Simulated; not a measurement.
# Nudged elastic band run: ClGe$_{2}$H$_{7}$

input.yaml

```yaml
crystal:
  periodic: [false, false, false]
  atoms:
    - { symbol: Ge, position_ang: [-0.182583, -0.141208, -0.110306] }
    - { symbol: H, position_ang: [-0.212786, -0.161591, 1.447862] }
    - { symbol: H, position_ang: [1.304545, -0.177846, -0.538331] }
    - { symbol: Ge, position_ang: [-1.30726, 1.853084, -0.94218] }
    - { symbol: H, position_ang: [-2.762035, 1.508814, -1.348616] }
    - { symbol: H, position_ang: [-1.344146, 2.946665, 0.150452] }
    - { symbol: H, position_ang: [-0.564461, 2.405286, -2.18244] }
    - { symbol: H, position_ang: [-0.87247, -1.441061, -0.593396] }
    - { symbol: Cl, position_ang: [1.682661, 2.635863, 1.883925] }
    - { symbol: H, position_ang: [1.068834, 1.505696, 2.12353] }
basis:
  gaussian: { orbitals: def2-mTZVP }
hamiltonian:
  xc: pbe
  dispersion: d4
neb:
  order_check: false
  images: 5
  f_tol: 0.05
  max_iterations: 60
  max_displacement: 0.5
  optimiser: fire
  final_atoms:
    - { symbol: Ge, position_ang: [0.50648387, 0.26527828, -0.57340617] }
    - { symbol: H, position_ang: [-0.84027021, 0.8485725, 3.00779405] }
    - { symbol: H, position_ang: [1.17296245, -0.28992952, -1.85772806] }
    - { symbol: Ge, position_ang: [-1.23347878, 1.91002722, -1.01196042] }
    - { symbol: H, position_ang: [-2.42774551, 1.22218988, -1.72212115] }
    - { symbol: H, position_ang: [-1.71154145, 2.52303655, 0.32431607] }
    - { symbol: H, position_ang: [-0.66959389, 3.0224351, -1.9260691] }
    - { symbol: H, position_ang: [0.05595321, -0.90813006, 0.33175055] }
    - { symbol: Cl, position_ang: [2.11053076, 1.28483778, 0.53011169] }
    - { symbol: H, position_ang: [-0.15300146, 1.05538425, 2.78781254] }
  initial_path:
    images:
      - { positions_ang: [[-0.182583, -0.141208, -0.110306], [-0.212786, -0.161591, 1.447862], [1.304545, -0.177846, -0.538331], [-1.30726, 1.853084, -0.94218], [-2.762035, 1.508814, -1.348616], [-1.344146, 2.946665, 0.150452], [-0.564461, 2.405286, -2.18244], [-0.87247, -1.441061, -0.593396], [1.682661, 2.635863, 1.883925], [1.068834, 1.505696, 2.12353]] }
      - { positions_ang: [[-0.11911594, -0.0933202, -0.07024271], [-0.13487556, -0.09986104, 1.60181495], [1.35829002, -0.11624086, -0.53104887], [-1.25215479, 1.88334216, -0.89580212], [-2.71189591, 1.53110082, -1.27578508], [-1.26828005, 2.98172325, 0.19381512], [-0.52357375, 2.4237107, -2.15020788], [-0.82055925, -1.38507501, -0.5579834], [1.43589837, 2.49545472, 1.51377501], [0.84656585, 1.31286746, 2.06216499]] }
      - { positions_ang: [[-0.05564888, -0.0454324, -0.03017943], [-0.05696513, -0.03813108, 1.75576791], [1.41203505, -0.05463571, -0.52376674], [-1.19704958, 1.91360031, -0.84942425], [-2.66175681, 1.55338764, -1.20295415], [-1.1924141, 3.01678151, 0.23717823], [-0.48268649, 2.4421354, -2.11797577], [-0.7686485, -1.32908903, -0.52257081], [1.18913574, 2.35504643, 1.14362502], [0.6242977, 1.12003892, 2.00079998]] }
      - { positions_ang: [[0.00781819, 0.00245541, 0.00988386], [0.02094531, 0.02359888, 1.90972086], [1.46578007, 0.00696943, -0.51648461], [-1.14194437, 1.94385847, -0.80304637], [-2.61161772, 1.57567446, -1.13012323], [-1.11654816, 3.05183976, 0.28054135], [-0.44179924, 2.4605601, -2.08574365], [-0.71673774, -1.27310304, -0.48715821], [0.94237311, 2.21463815, 0.77347502], [0.40202954, 0.92721038, 1.93943498]] }
      - { positions_ang: [[0.17404008, 0.09006303, -0.18454615], [-0.26612653, 0.29859009, 2.27574526], [1.3681742, -0.09199688, -0.96356576], [-1.17245584, 1.93258139, -0.87268439], [-2.55032698, 1.45784626, -1.32745587], [-1.31487925, 2.87557202, 0.29513292], [-0.51773079, 2.64785177, -2.0325188], [-0.45917409, -1.15144538, -0.21418862], [1.33175899, 1.90470469, 0.69235391], [0.21701921, 0.969935, 2.2222275]] }
      - { positions_ang: [[0.34026197, 0.17767066, -0.37897616], [-0.55319837, 0.5735813, 2.64176966], [1.27056833, -0.1909632, -1.41064691], [-1.20296731, 1.92130431, -0.94232241], [-2.48903625, 1.34001807, -1.52478851], [-1.51321035, 2.69930429, 0.3097245], [-0.59366234, 2.83514344, -1.97929395], [-0.20161044, -1.02978772, 0.05878096], [1.72114488, 1.59477124, 0.6112328], [0.03200888, 1.01265963, 2.50502002]] }
      - { positions_ang: [[0.50648387, 0.26527828, -0.57340617], [-0.84027021, 0.8485725, 3.00779405], [1.17296245, -0.28992952, -1.85772806], [-1.23347878, 1.91002722, -1.01196042], [-2.42774551, 1.22218988, -1.72212115], [-1.71154145, 2.52303655, 0.32431607], [-0.66959389, 3.0224351, -1.9260691], [0.05595321, -0.90813006, 0.33175055], [2.11053076, 1.28483778, 0.53011169], [-0.15300146, 1.05538425, 2.78781254]] }
```

Command:

```bash
$ dft run input.yaml --threads 4 --pin off --max-ram 5120MiB --backend cpu --events-out ev --progress --plain --runs-dir out
```

Output, in part (warnings, iteration lines, the closing report on the highest movable image, with atoms numbered from 0):

```
NEB end point (image 0): max|allowed force component| = 1.100e-2 eV/Å (the criterion of neb.relax_end_points is 1.000e-2)
NEB end point (image 6): max|allowed force component| = 2.226e-2 eV/Å (the criterion of neb.relax_end_points is 1.000e-2)
NEB iter   1: max|band force component| = 4.226e0 eV/Å  barrier→ = 3.0916 eV  barrier← = 3.7184 eV  Δτ_max = 0.0613 Å  (180 SCF iters)
NEB iter   2: max|band force component| = 3.000e0 eV/Å  barrier→ = 2.7775 eV  barrier← = 3.4043 eV  Δτ_max = 0.1068 Å  (135 SCF iters)
NEB iter   3: max|band force component| = 2.006e0 eV/Å  barrier→ = 2.3600 eV  barrier← = 2.9868 eV  Δτ_max = 0.0309 Å  (128 SCF iters)
NEB iter   4: max|band force component| = 1.748e0 eV/Å  barrier→ = 2.2461 eV  barrier← = 2.8728 eV  Δτ_max = 0.0581 Å  (136 SCF iters)
NEB iter   5: max|band force component| = 1.288e0 eV/Å  barrier→ = 2.0691 eV  barrier← = 2.6958 eV  Δτ_max = 0.0196 Å  (137 SCF iters)
NEB iter   6: max|band force component| = 1.126e0 eV/Å  barrier→ = 2.0111 eV  barrier← = 2.6378 eV  Δτ_max = 0.0368 Å  (136 SCF iters)
NEB iter   7: max|band force component| = 9.659e-1 eV/Å  barrier→ = 1.9095 eV  barrier← = 2.5363 eV  Δτ_max = 0.0143 Å  (136 SCF iters)
NEB iter   8: max|band force component| = 9.285e-1 eV/Å  barrier→ = 1.8715 eV  barrier← = 2.4983 eV  Δτ_max = 0.0283 Å  (138 SCF iters)
NEB iter   9: max|band force component| = 8.526e-1 eV/Å  barrier→ = 1.8008 eV  barrier← = 2.4276 eV  Δτ_max = 0.0129 Å  (136 SCF iters)
NEB iter  10: max|band force component| = 8.237e-1 eV/Å  barrier→ = 1.7717 eV  barrier← = 2.3984 eV  Δτ_max = 0.0255 Å  (128 SCF iters)
NEB iter  11: max|band force component| = 7.707e-1 eV/Å  barrier→ = 1.7159 eV  barrier← = 2.3427 eV  Δτ_max = 0.0374 Å  (134 SCF iters)
NEB iter  12: max|band force component| = 7.013e-1 eV/Å  barrier→ = 1.6398 eV  barrier← = 2.2665 eV  Δτ_max = 0.0487 Å  (130 SCF iters)
NEB iter  13: max|band force component| = 6.112e-1 eV/Å  barrier→ = 1.5501 eV  barrier← = 2.1769 eV  Δτ_max = 0.0596 Å  (135 SCF iters)
NEB iter  14: max|band force component| = 5.332e-1 eV/Å  barrier→ = 1.4479 eV  barrier← = 2.0746 eV  Δτ_max = 0.0689 Å  (135 SCF iters)
NEB iter  15: max|band force component| = 6.837e-1 eV/Å  barrier→ = 1.3354 eV  barrier← = 1.9621 eV  CI = image 3  Δτ_max = 0.0105 Å  (135 SCF iters)
NEB iter  16: max|band force component| = 7.629e-1 eV/Å  barrier→ = 1.3431 eV  barrier← = 1.9698 eV  CI = image 3  Δτ_max = 0.0218 Å  (113 SCF iters)
NEB iter  17: max|band force component| = 8.283e-1 eV/Å  barrier→ = 1.3646 eV  barrier← = 1.9913 eV  CI = image 3  Δτ_max = 0.0345 Å  (129 SCF iters)
NEB iter  18: max|band force component| = 7.906e-1 eV/Å  barrier→ = 1.4006 eV  barrier← = 2.0273 eV  CI = image 3  Δτ_max = 0.0470 Å  (131 SCF iters)
NEB iter  19: max|band force component| = 6.326e-1 eV/Å  barrier→ = 1.4431 eV  barrier← = 2.0698 eV  CI = image 3  Δτ_max = 0.0564 Å  (131 SCF iters)
NEB iter  20: max|band force component| = 4.152e-1 eV/Å  barrier→ = 1.4796 eV  barrier← = 2.1064 eV  CI = image 3  Δτ_max = 0.0593 Å  (130 SCF iters)
NEB iter  21: max|band force component| = 5.026e-1 eV/Å  barrier→ = 1.4984 eV  barrier← = 2.1251 eV  CI = image 3  Δτ_max = 0.0593 Å  (137 SCF iters)
NEB iter  22: max|band force component| = 5.093e-1 eV/Å  barrier→ = 1.4888 eV  barrier← = 2.1156 eV  CI = image 3  Δτ_max = 0.0103 Å  (135 SCF iters)
NEB iter  23: max|band force component| = 4.504e-1 eV/Å  barrier→ = 1.4797 eV  barrier← = 2.1065 eV  CI = image 3  Δτ_max = 0.0194 Å  (119 SCF iters)
NEB iter  24: max|band force component| = 3.323e-1 eV/Å  barrier→ = 1.4711 eV  barrier← = 2.0979 eV  CI = image 3  Δτ_max = 0.0260 Å  (120 SCF iters)
NEB iter  25: max|band force component| = 2.048e-1 eV/Å  barrier→ = 1.4685 eV  barrier← = 2.0952 eV  CI = image 3  Δτ_max = 0.0288 Å  (128 SCF iters)
NEB iter  26: max|band force component| = 1.927e-1 eV/Å  barrier→ = 1.4675 eV  barrier← = 2.0942 eV  CI = image 3  Δτ_max = 0.0043 Å  (129 SCF iters)
NEB iter  27: max|band force component| = 1.523e-1 eV/Å  barrier→ = 1.4647 eV  barrier← = 2.0914 eV  CI = image 3  Δτ_max = 0.0080 Å  (105 SCF iters)
NEB iter  28: max|band force component| = 1.323e-1 eV/Å  barrier→ = 1.4613 eV  barrier← = 2.0881 eV  CI = image 3  Δτ_max = 0.0107 Å  (110 SCF iters)
NEB iter  29: max|band force component| = 1.181e-1 eV/Å  barrier→ = 1.4594 eV  barrier← = 2.0862 eV  CI = image 3  Δτ_max = 0.0118 Å  (111 SCF iters)
NEB iter  30: max|band force component| = 1.550e-1 eV/Å  barrier→ = 1.4581 eV  barrier← = 2.0848 eV  CI = image 3  Δτ_max = 0.0122 Å  (116 SCF iters)
NEB iter  31: max|band force component| = 1.403e-1 eV/Å  barrier→ = 1.4549 eV  barrier← = 2.0817 eV  CI = image 3  Δτ_max = 0.0135 Å  (110 SCF iters)
NEB iter  32: max|band force component| = 1.292e-1 eV/Å  barrier→ = 1.4507 eV  barrier← = 2.0774 eV  CI = image 3  Δτ_max = 0.0173 Å  (115 SCF iters)
NEB iter  33: max|band force component| = 1.045e-1 eV/Å  barrier→ = 1.4478 eV  barrier← = 2.0745 eV  CI = image 3  Δτ_max = 0.0211 Å  (120 SCF iters)
NEB iter  34: max|band force component| = 1.593e-1 eV/Å  barrier→ = 1.4455 eV  barrier← = 2.0722 eV  CI = image 3  Δτ_max = 0.0242 Å  (135 SCF iters)
NEB iter  35: max|band force component| = 1.171e-1 eV/Å  barrier→ = 1.4415 eV  barrier← = 2.0682 eV  CI = image 3  Δτ_max = 0.0259 Å  (136 SCF iters)
NEB iter  36: max|band force component| = 1.131e-1 eV/Å  barrier→ = 1.4391 eV  barrier← = 2.0659 eV  CI = image 3  Δτ_max = 0.0270 Å  (137 SCF iters)
NEB iter  37: max|band force component| = 9.978e-2 eV/Å  barrier→ = 1.4362 eV  barrier← = 2.0630 eV  CI = image 3  Δτ_max = 0.0055 Å  (136 SCF iters)
NEB iter  38: max|band force component| = 8.828e-2 eV/Å  barrier→ = 1.4352 eV  barrier← = 2.0620 eV  CI = image 3  Δτ_max = 0.0078 Å  (109 SCF iters)
NEB iter  39: max|band force component| = 8.554e-2 eV/Å  barrier→ = 1.4350 eV  barrier← = 2.0618 eV  CI = image 3  Δτ_max = 0.0053 Å  (109 SCF iters)
NEB iter  40: max|band force component| = 1.166e-1 eV/Å  barrier→ = 1.4343 eV  barrier← = 2.0610 eV  CI = image 3  Δτ_max = 0.0070 Å  (107 SCF iters)
NEB iter  41: max|band force component| = 1.916e-1 eV/Å  barrier→ = 1.4340 eV  barrier← = 2.0607 eV  CI = image 3  Δτ_max = 0.0029 Å  (103 SCF iters)
NEB iter  42: max|band force component| = 6.700e-2 eV/Å  barrier→ = 1.4339 eV  barrier← = 2.0607 eV  CI = image 3  Δτ_max = 0.0038 Å  (91 SCF iters)
NEB iter  43: max|band force component| = 1.339e-1 eV/Å  barrier→ = 1.4338 eV  barrier← = 2.0605 eV  CI = image 3  Δτ_max = 0.0020 Å  (95 SCF iters)
NEB iter  44: max|band force component| = 4.978e-2 eV/Å  barrier→ = 1.4337 eV  barrier← = 2.0605 eV  CI = image 3  Δτ_max = 0.0000 Å  (226 SCF iters)
Total energy: -125648.99602179 eV, -4617.5154358524 hartree
Atom 0 at     0.083328     0.185157    -0.098093 Å, force    -0.000194     0.005611     0.003587 eV/Å
Atom 1 at    -0.065671     0.049476     1.786304 Å, force     0.015430     0.002307     0.014402 eV/Å
Atom 2 at     1.459721    -0.168946    -0.700813 Å, force    -0.005886    -0.014489     0.001542 eV/Å
Atom 3 at    -1.294658     2.023346    -0.906072 Å, force    -0.000801    -0.000036     0.001718 eV/Å
Atom 4 at    -2.672937     1.482985    -1.367358 Å, force     0.012332    -0.015612    -0.019701 eV/Å
Atom 5 at    -1.454142     3.037714     0.238942 Å, force    -0.036609    -0.006460     0.002916 eV/Å
Atom 6 at    -0.535021     2.636542    -2.102747 Å, force     0.013122     0.014620     0.019046 eV/Å
Atom 7 at    -0.681714    -1.177756     0.058264 Å, force    -0.022061     0.016042    -0.008125 eV/Å
Atom 8 at     1.507906     2.115217     1.182620 Å, force     0.014922    -0.003855    -0.021915 eV/Å
Atom 9 at     0.463488     0.749967     1.799453 Å, force     0.009745     0.001870     0.006532 eV/Å
Dipole moment:    -0.596936    -0.471427    -0.382736 e Å
```

The run converged. Neighbouring images differ by up to 1.4 eV, so the band resolves the path poorly. The order of the stationary point at the top wasn't checked. The orbitals stay closed-shell, which can raise the energy where a bond breaks towards radicals; this wasn't checked here.

Final band (atoms are numbered from 1 in the order of the input):

```
image  path coordinate (Å)  energy (kcal/mol)  Ge1–H2 (Å)  Cl9–H10 (Å)  Ge1–Cl9 (Å)
    0                 0.00                0.0        1.56         1.31         3.89
    1                 0.62                1.3        1.57         1.32         3.50
    2                 1.24               12.4        1.63         1.40         3.02
    3                 1.85               33.1        1.90         1.83         2.72
    4                 2.98                1.0        2.60         2.26         2.27
    5                 4.10              -13.0        3.27         2.70         2.20
    6                 5.23              -14.5        3.87         3.21         2.20
```

Run time: 4.9 min on 4 threads of Arm Neoverse V1 (shared host), peak memory 0.18 GiB.
